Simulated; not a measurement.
The numbers below are computed, except where a source is named.
Species: Tm3+. Configuration: [Xe] 4f12. Code: a radial shooting solver on a logarithmic mesh with Libxc functionals. Model: scalar-relativistic Kohn-Sham, r2SCAN, spin-unpolarised, spherical densities, finite nucleus; meta-GGA in the generalised Kohn-Sham scheme; Fermi nuclear charge, rms radius 5.2256 fm.

Unscreened Slater integrals over Kohn-Sham orbitals (cm^-1). Empty in this configuration: 5d.

\begin{tabular}{lr}
integral & value \\ \hline
F0(4f,4f) & 274540 \\
F2(4f,4f) & 129000 \\
F4(4f,4f) & 80650 \\
F6(4f,4f) & 57943 \\
F0(4f,5p) & 169140 \\
F2(4f,5p) & 56867 \\
G2(4f,5p) & 29129 \\
G4(4f,5p) & 22494 \\
F0(4f,5s) & 190260 \\
G3(4f,5s) & 34431 \\
F0(4f,4d) & 305270 \\
F2(4f,4d) & 145560 \\
F4(4f,4d) & 92746 \\
G1(4f,4d) & 170360 \\
G3(4f,4d) & 107180 \\
G5(4f,4d) & 75830 \\
F0(4f,5d) & 124980 \\
F2(4f,5d) & 30850 \\
F4(4f,5d) & 15058 \\
G1(4f,5d) & 14772 \\
G3(4f,5d) & 11854 \\
G5(4f,5d) & 8993.8 \\
F0(5p,5p) & 140510 \\
F2(5p,5p) & 75952 \\
F0(5p,5s) & 150260 \\
G1(5p,5s) & 100560 \\
F0(5p,4d) & 176270 \\
F2(5p,4d) & 47952 \\
G1(5p,4d) & 13003 \\
G3(5p,4d) & 12683 \\
F0(5p,5d) & 113050 \\
F2(5p,5d) & 54802 \\
G1(5p,5d) & 64399 \\
G3(5p,5d) & 39745 \\
F0(5s,5s) & 163050 \\
F0(5s,4d) & 200340 \\
G2(5s,4d) & 20336 \\
F0(5s,5d) & 117400 \\
G2(5s,5d) & 40643 \\
F0(4d,4d) & 346630 \\
F2(4d,4d) & 176200 \\
F4(4d,4d) & 117920 \\
F0(4d,5d) & 127990 \\
F2(4d,5d) & 23496 \\
F4(4d,5d) & 9504.0 \\
G0(4d,5d) & 4935.6 \\
G2(4d,5d) & 5864.2 \\
G4(4d,5d) & 4819.1 \\
F0(5d,5d) & 97879 \\
F2(5d,5d) & 51177 \\
F4(5d,5d) & 33795 \\
\end{tabular}

Derived for the open shells (J is the average intra-shell exchange parameter used in DFT+U). 4f: F4/F2 = 0.625, F6/F2 = 0.449, J = (286 F2 + 195 F4 + 250 F6)/6435 = 10430 cm^-1.

Time and hardware: the run behind this took 0.16 s of wall time on one thread (processor not recorded).
